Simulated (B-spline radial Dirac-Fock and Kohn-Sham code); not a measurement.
Model: Dirac-Fock (average of configuration) total-energy differences with a finite nucleus, the Breit interaction including its frequency dependence, and self-energy and vacuum-polarisation corrections. Program: a radial atomic solver. Free neutral atoms.

Task: Order these X-ray lines by photon energy, lowest first.
A. Ce Lℓ
B. Bk Mζ1
C. Sb Lα1
D. At Mγ
E. Nb Lα1
F. Cd Lη

Result: E (2167.4 eV), B (2875.0 eV), D (2912.2 eV), F (2954.9 eV), C (3605.5 eV), A (4282.9 eV).

Values without a named source are computed, but for edge energies of neutral atoms, which are taken from tables.
